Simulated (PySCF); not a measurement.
## Relaxation of quintet HEsO

Level of theory: PySCF, UPBE0, basis Es Stuttgart RSC 1997 with ECP60, O def2-SVP, H def2-SVP (scalar-relativistic core potentials, no spin–orbit coupling, density fitting). A (50,194) grid was used.

A hand-made bent start, of Cs symmetry, held to at least that symmetry:

Coordinates in bohr (charge 0 multiplicity 5):
```
Es    0.1698    0.0000   -0.1349
O    -2.8796    0.0000    2.0003
H     3.2193    0.0000    2.0003
```

**Question.** What does it relax to?

**Answer.** It ends at Cs with Es–H 1.991 Å, Es–O 1.806 Å; H–Es–O 107.9° (after a last refinement on a finer grid). A frequency run shows a minimum. Other isomers or separated fragments may lie lower.

**Question.** How much energy is released, and in how many steps?

**Answer.** 41.9 kJ/mol in 5 steps.

Other spin states or occupations of the open shell can lie lower. The pruned grid is coarse for the open f shell: energies are uncertain by about 2 kJ/mol and soft modes are noisy. No spin–orbit coupling is included, which matters more the heavier the element.

The relaxation took roughly 100 core-seconds on a shared host.
